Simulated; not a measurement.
Species: C2+. Configuration: [He] 2s2. All-electron calculation, Dirac Kohn-Sham, PBE, spin-unpolarised, spherical densities, point nucleus. Program: a radial shooting solver on a logarithmic mesh with Libxc functionals.

Unscreened Slater integrals over Kohn-Sham orbitals (eV). Large and small components are both included. Empty in this configuration: 2p1/2.

| integral | value |
|---|---|
| F0(2s1/2,2s1/2) | 18.085 |
| F0(2s1/2,1s1/2) | 25.359 |
| G0(2s1/2,1s1/2) | 2.0450 |
| F0(2s1/2,2p1/2) | 18.361 |
| G1(2s1/2,2p1/2) | 11.278 |
| F0(1s1/2,1s1/2) | 95.051 |
| F0(1s1/2,2p1/2) | 26.173 |
| G1(1s1/2,2p1/2) | 3.1245 |
| F0(2p1/2,2p1/2) | 18.821 |

Timing: the run behind this took 0.04 s of wall time on one thread (processor not recorded).
